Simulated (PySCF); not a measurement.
Compound: [RuCp(CO)2(SbH3)]+, C7H8O2RuSb (charge +1 and singlet state).
Cartesian coordinates in Å at the PBE0-D3(BJ)/def2-SVP level; atoms count from 1:
```xyz
19
C7H8O2RuSb angstrom
Ru     0.1612    0.3337   -0.3047
C     -1.1044    0.3781    1.5380
C     -0.1031    1.4027    1.6122
C      1.1742    0.7753    1.6105
C      0.9749   -0.6434    1.5348
C     -0.4301   -0.8766    1.5043
H     -2.1827    0.5292    1.5616
H     -0.2860    2.4747    1.6852
H      2.1348    1.2853    1.6809
H      1.7539   -1.4044    1.5550
H     -0.9110   -1.8554    1.4832
C      1.7405    0.4816   -1.3289
O      2.7230    0.5919   -1.8926
C     -0.6861    1.6817   -1.3191
O     -1.2006    2.5329   -1.8722
Sb    -0.7511   -1.5084   -1.8943
H     -2.3935   -1.8797   -1.7696
H     -0.0721   -3.0471   -1.7439
H     -0.6047   -1.2586   -3.5556
```

Method used: PySCF, PBE0-D3(BJ)/def2-SVP geometry optimisation, gas phase, def2 core potentials past Kr.

Question: Which atoms are bound to Ru1, and at what distances?

Answer: 8 atoms: C14 1.888 Å, C12 1.888 Å, C3 2.211 Å, C4 2.211 Å, C2 2.236 Å, C5 2.236 Å, C6 2.255 Å, Sb16 2.599 Å. The nearest atom not counted as bound is H9, at 2.96 Å (others tie with it).

Question: List the angles at Ru1, the widest 15.

Answer: 
```
      angle  degrees  distance of the outer atoms (Å)
 C2–Ru1–C12    156.8                             4.04
 C5–Ru1–C14    156.5                             4.04
C4–Ru1–Sb16    146.3                             4.61
C3–Ru1–Sb16    146.2                             4.60
 C6–Ru1–C14    134.1                             3.82
 C6–Ru1–C12    134.1                             3.82
 C3–Ru1–C12    122.2                             3.59
 C4–Ru1–C14    121.9                             3.59
C5–Ru1–Sb16    108.7                             3.94
C2–Ru1–Sb16    108.6                             3.93
 C5–Ru1–C12    100.1                             3.17
 C2–Ru1–C14    100.1                             3.17
 C4–Ru1–C12     94.1                             3.01
 C3–Ru1–C14     93.8                             3.00
C12–Ru1–C14     91.6                             2.71
```

Question: Describe the arrangement about Ru1 in numbers.

Answer: Angles from 37.0° to 156.8°. Some of the bound atoms are bonded to each other. The Ru–C distances aren't all alike: 1.888 to 2.255 Å.

Question: Which atoms are bound to Sb16, and at what distances?

Answer: 4 atoms: H19 1.686 Å, H17 1.689 Å, H18 1.689 Å, Ru1 2.599 Å. The nearest atom not counted as bound is C12, at 3.24 Å (others tie with it).

Question: List the angles at Sb16.

Answer: 
```json
{"angle": "Ru1–Sb16–H19", "degrees": "117.9", "distance of the outer atoms (Å)": "3.70"}
{"angle": "Ru1–Sb16–H17", "degrees": "116.9", "distance of the outer atoms (Å)": "3.68"}
{"angle": "Ru1–Sb16–H18", "degrees": "116.8", "distance of the outer atoms (Å)": "3.68"}
{"angle": "H17–Sb16–H19", "degrees": "100.9", "distance of the outer atoms (Å)": "2.60"}
{"angle": "H18–Sb16–H19", "degrees": "100.8", "distance of the outer atoms (Å)": "2.60"}
{"angle": "H17–Sb16–H18", "degrees": "100.6", "distance of the outer atoms (Å)": "2.60"}
```

Question: What is the shape at Sb16?

Answer: Distorted tetrahedral: angles from 100.6° to 117.9°; τ4 = (360° − α − β)/141° = 0.89 with α and β the two widest (0 for a square, 1 for a tetrahedron).

Question: What are the other bond lengths?

Answer: C2–C3, C4–C5 1.435 Å; C2–C6, C3–C4, C5–C6 1.424 Å; C12–O13, C14–O15 1.138 Å. (A selection.)

Question: Give some angles away from the centre.

Answer: Ru1–C2–C3 70.2°, Ru1–C2–C6 72.3°, C3–C2–C6 107.5°, C2–C6–C5 108.8°, Ru1–C12–O13 176.7°, Ru1–C14–O15 176.5°.

Question: What are the rotational constants (commonest isotopes, rigid rotor)?

Answer: A = 831.3, B = 483.4, C = 444.6 MHz: an asymmetric top.

Point group: Cs (every atom within 0.08 Å of its image). Charge +1, singlet. Stationary, but not proved a minimum.

Time and hardware: the PBE0-D3(BJ)/def2-SVP geometry optimisation behind this (19 atoms in its input) needed 5.4 min of wall time on one thread of AMD EPYC 9B45, with a peak memory of 1.3 GiB. The host was shared with other jobs, which can slow a run.
